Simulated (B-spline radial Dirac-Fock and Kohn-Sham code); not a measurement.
## Ionisation of each subshell: Hs⁹⁴⁺

System: hassium as Hs⁹⁴⁺ in the configuration [Ne] 3s2 3p2 (predicted ground configuration); nuclear rms radius 5.9666 fm (A = 269).

Calculated with a radial atomic solver, using multi-electron Dirac-Fock with separately optimised hole states, Breit and Lamb-shift corrections added in first order. Electron correlation is not included. Energies are counted from the vacuum level.

All terms are in eV, carry their sign (relaxation lowers the binding energy) and add up to the binding energy; ⟨r⟩ is the mean radius of the orbital in the initial state.

```tsv
subshell	−ε (Koopmans)	relaxation	Gaunt	retardation	QED	binding energy	⟨r⟩ (bohr)
1s	184781.9	-42.72	-916.76	82.08	-462.69	183441.9	0.011
2s	44851.2	-7.27	-119.67	9.46	-88.16	44645.5	0.043
2p1/2	43923.3	-11.84	-197.85	11.72	-16.78	43708.6	0.034
2p3/2	34889.1	-6.24	-105.47	27.96	-14.19	34791.2	0.046
3s	17854.8	-0.71	-31.91	3.57	-22.96	17802.8	0.107
3p	15887.8	-0.66	-34.98	7.27	-5.28	15854.2	0.118
```

For the deepest level, K (1s), the Breit terms make up -0.455 % of the binding energy, QED -0.252 % and orbital relaxation -0.023 %.

Going to the tabulated ground configuration of the next ion removes an electron from M2,3 (3p), computed at 15854.2 eV. NIST lists 17500 ± 400 eV as the ionisation energy of this species (theoretical), +1645.85 eV from the computed value. Where a p, d or f shell is open in either ion the computed value averages over both j values and all terms, while the table refers to the lowest levels; that difference holds spin-orbit splitting (largest in heavy or highly charged ions), term energies where several electrons share open shells, and correlation, and it can reach 10 % or more.
